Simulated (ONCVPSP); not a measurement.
Building the ONCV potential for astatine (At) (PBE, fully relativistic).

```json
{"Element": "At", "Generator": "ONCVPSP 4.0.1", "Type": "optimised norm-conserving Vanderbilt (ONCV)", "Functional": "PBE", "Relativity": "fully relativistic", "Frozen core": "[Kr] 4d10 4f14", "Valence charge": "25", "Reference configuration": "5s2 5p6 5d10 6s2 6p5", "Partial waves": "5s+6s: rc 1.05 bohr, ncon 3, nbas 6, qcut 8.8 1/bohr, 2 projectors; 5p+6p: rc 1.40 bohr, ncon 5, nbas 9, qcut 8.2 1/bohr, 2 projectors; 5d: rc 1.75 bohr, ncon 4, nbas 8, qcut 8 1/bohr, 3 projectors, debl 3.2 Ha", "Local potential": "polynomial inside 1.00 bohr (lpopt 5, dvloc0 3 Ha)", "Core correction": "Teter function, fcfact 3.25, rcfact 1.8"}
```

Open shells are filled in proportion to 2j + 1.

All-electron outer shells of the reference configuration (PBE, scalar-relativistic, ld1.x):

```csv
shell,level (eV),outermost node (bohr),outermost maximum (bohr)
4d,-488.69,0.18,0.37
4f,-194.49,–,0.33
5s,-186.52,0.43,0.74
5p,-116.83,0.46,0.82
5d,-39.62,0.49,0.97
6s,-19.37,0.93,1.70
6p,-6.67,1.07,2.19
```

Task: Does the generator finish with these settings?

Result: Yes, a potential is produced and its reference levels are reproduced.

Task: Estimate the cutoffs (Ha) at which the residual kinetic energy of the hardest occupied pseudo-wave falls to 1 and 0.1 mHa per electron.

Result: 40 Ha and 119 Ha.

Task: Does the potential have ghost states?

Result: Ghosts flagged at negative energy: d3/2 at -794.1 eV; GHOST(+) flagged for s at 274.5 eV. A true bound ghost makes a file unfit for plane-wave use.

Task: Tests: 5s2 5p6 5d10 6s2 6p4; 5s2 5p6 5d10 6s2 6p3; 5s2 5p6 5d10 6s2 6p2; 5s2 5p6 5d9 6s2 6p5. Which has the largest error in its energy relative to the reference configuration, and how large is it?

Result: 5s2 5p6 5d9 6s2 6p5, with -6.8 meV (all-electron minus pseudo) on +46.10 eV.

The ONCVPSP run behind this needed 10 s (wall time) on one thread (processor not recorded).
